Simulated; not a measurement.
Input (PBE0/def2-SVP):

Input:
```yaml
crystal:
  periodic: [false, false, false]
  atoms:
    - {symbol: C, position_ang: [-2.38256365, -0.00941317, 0.17512316]}
    - {symbol: C, position_ang: [-1.07179191, 0.39012302, 0.08427846]}
    - {symbol: C, position_ang: [-0.00505865, -0.48402376, -0.00637799]}
    - {symbol: Cl, position_ang: [1.62069297, 0.06296259, -0.11833539]}
    - {symbol: H, position_ang: [-3.18143663, 0.71408958, 0.24397574]}
    - {symbol: H, position_ang: [-2.65390982, -1.05719620, 0.18047044]}
    - {symbol: H, position_ang: [-0.84544331, 1.45115902, 0.08242589]}
    - {symbol: H, position_ang: [-0.11450544, -1.55853309, -0.01331228]}
basis:
  gaussian:
    orbitals: def2-SVP
hamiltonian:
  xc: {name: PBE0}
magnetization: {spin_polarized: true, initial_magnetization: 1}
```

Output:

```
Functional definition: PBE0
integrals: 0.03 GiB planned
804 factors; integrals over basis functions are off by at most 1.7e-3 eV
mean field: 0.40 GiB planned
mean field evaluation 1: about -15676.5710 eV, gradient 3.2e1 eV
mean field evaluation 2: about -15672.7649 eV, gradient 4.2e1 eV
mean field evaluation 4: about -15682.5730 eV, gradient 4.4e0 eV
mean field evaluation 8: about -15682.9005 eV, gradient 4.4e-1 eV
mean field evaluation 16: about -15682.9039 eV, gradient 4.1e-4 eV
mean field -15682.90389869 eV, -576.3360880229 hartree, gradient 2.9e-5 eV, S^2 0.787880; 0 other end points of the search recorded, 0 dependent functions left out
reference -15682.90392003 eV, -576.3360888072 hartree; 20, 19 occupied and 60, 61 virtual orbitals, 804 factors
Total energy: -15682.90392003 eV, -576.3360888072 hartree
```
